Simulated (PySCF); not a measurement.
## Telling isomers of C₆H₁₀FN₃ apart by NMR

A single conformation, averaged over atoms made equivalent by symmetry, fast rotation or ring inversion, relativity neglected, in vacuum. Shieldings: GIAO PBE0/pcSseg-1; geometry: GFN2-xTB; PySCF.

Shifts are taken against calculated references (same method and geometry level): TMS for 1H (31.72 ppm), 13C (186.93 ppm). Splittings of carbon signals by F and P are missing where no couplings were computed. Where no couplings were computed, multiplicities follow the n + 1 count of equivalent neighbours, and m marks all less simple cases (inequivalent or close neighbours, rings, F or P nearby). Shifts are as computed. Against solution values, carbons near 30 ppm lie about +3 ppm off and those near 130 ppm about +5 ppm. Of 1211 compounds with measured shifts, 218 miss one by over three times the rms of a fit or turn the order of signals round; such compounds aren't used in these exercises.

(1) Tabulate the signals of `CC(C)(C)n1cc(F)nn1`, `CC(C)(C)n1nncc1F` and their relative energies.

(2) What is the quickest way to tell CC(C)(C)n1cc(F)nn1 from CC(C)(C)n1nncc1F?

Results:

(1) 
| SMILES | carbon types | δC | δH | E rel. (kcal/mol) |
| --- | --- | --- | --- | --- |
| CC(C)(C)n1cc(F)nn1 | 2×C 1×CH 3×CH3 | 171.1, 108.3, 57.6, 31.8 | 7.04 (m, 1H), 1.71 (s, 9H) | 0.0 |
| CC(C)(C)n1nncc1F | 2×C 1×CH 3×CH3 | 166.6, 120.4, 57.5, 30.0 | 7.37 (m, 1H), 1.72 (s, 9H) | 4.0 |

Energies are electronic energies at PBE0/pcSseg-1 on these geometries, without zero-point or thermal terms, each for the one conformer computed, which needn't be the lowest.

(2) Both give the same number of carbon signals, with the same numbers of each carbon type, so the positions decide. The first has an aromatic CH next to a ring nitrogen at 108.3 ppm, the second an aromatic CH next to a ring nitrogen at 120.4 ppm. Their most deshielded carbons lie at 171.1 and 166.6 ppm.

Run times: of two timed runs behind this (PBE0/pcSseg-1 NMR shielding; inputs of 20 atoms), the shorter took 2.1 min of wall time and the longer 2.4 min, on one thread (processor not recorded).
